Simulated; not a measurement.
Polarisabilities and homonuclear dispersion coefficients (atomic units). Method: scalar-relativistic Kohn-Sham, exchange-only LDA, spin-polarised, spherical densities, finite nucleus; open shells are filled with parallel spins first (spin-orbit coupling, left out, can overturn this in heavy ions); Fermi nuclear charge, rms radius of each element as measured or else 0.836 A^(1/3) + 0.57 fm; computed with a radial shooting solver on a logarithmic mesh with Libxc functionals. Response by self-consistent Sternheimer equations with the Hartree and adiabatic exchange-only LDA kernel, the relativistic mass of each level held fixed and spin-orbit coupling left out. "Uncoupled" leaves out the induced potential. Quadrupole and octupole values are given only where no p, d or f shell is open.

species      configuration  alpha1 (bohr^3)  alpha1, uncoupled  alpha2 (bohr^5)  alpha3 (bohr^7)     C6     C8  recommended alpha1
Te       [Kr] 4d10 5s2 5p4            44.70              70.94                -                -  499.6      -            38 +/- 4
Te+      [Kr] 4d10 5s2 5p3            23.28              37.81                -                -  199.9      -                   -
Te2+     [Kr] 4d10 5s2 5p2            14.99              25.41                -                -  101.3      -                   -
Te3+     [Kr] 4d10 5s2 5p1            10.35              18.41                -                -  55.11      -                   -
Te4+         [Kr] 4d10 5s2            7.465              13.93            17.27            80.12  31.11  438.3                   -
Te5+         [Kr] 4d10 5s1            4.782              7.250            8.200            32.33  14.80  157.8                   -
Te6+             [Kr] 4d10            1.365              2.020            1.973            4.366  4.224  29.93                   -

Recommended values: Schwerdtfeger and Nagle, table of static dipole polarisabilities (2023 update), measured or computed.

Cost: 7 timed runs behind this took 1.9 to 7.7 s of wall time each (median 2.3 s), on one thread (processor not recorded).
